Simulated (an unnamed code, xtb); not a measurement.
One start relaxed at several levels (xtb for GFN2-xTB, else the unnamed code in def2-TZVP; the unnamed code runs unrestricted): [trisilylamine]+ (intended: bonds 9 H–Si, 3 N–Si), torsions set: Si1-N2-Si3-H8 = 60 deg, Si1-N2-Si4-H11 = -60 deg.

```xyz
13

Si    -1.4426     0.8022     0.5537
N     -0.0836    -0.0673    -0.1102
Si     0.4258    -1.5587     0.6386
Si     0.9926     0.7445    -1.2179
H     -2.4307    -0.1870     0.9779
H     -1.0295     1.6221     1.6971
H     -1.9776     1.6541    -0.5061
H     -0.7015    -2.4864     0.5785
H      1.5622    -2.0670    -0.1262
H      0.8185    -1.3348     2.0336
H      0.2681     1.2046    -2.4068
H      1.5701     1.8852    -0.5107
H      2.0288    -0.2115    -1.6016
```
Charge +1, spin multiplicity 2.

Saddle points are followed down their imaginary modes. Bonds are judged by distance (1.2 times the sum of covalent radii, 1.32 for bridging hydrogen, 1.5 where pieces are held stiffly; atoms across a flat four-ring of two O, N, S or halogen bridges, and doubly bridged s-block atoms, are not joined).

The multiplicity alone is fixed; the levels may sit in different spatial states.

```
level           first stationary point  lowering from it (kcal/mol)  final structure  point group  N–Si bonds (Å)  Si–H bonds (Å)  lowest mode (cm⁻¹)  rough cost (core-s, shared machine)
--------  ----------------------------  ---------------------------  ---------------  -----------  --------------  --------------  ------------------  -----------------------------------
GFN2-xTB                       minimum                          0.0       same bonds          C3h           1.777  1.456 to 1.467                  56                                    -
PBE       first-order saddle, 73i cm⁻¹                          0.5       same bonds          C3h           1.808  1.484 to 1.496                  66                                 1000
PBE0      first-order saddle, 71i cm⁻¹                          0.5       same bonds          C3h           1.811  1.475 to 1.482                  68                                 2000
```

GFN2-xTB: This xTB method has no spin polarisation; the multiplicity only sets the occupations.
PBE: At the end point <S²> = 0.75.
PBE0: At the end point <S²> = 0.76.
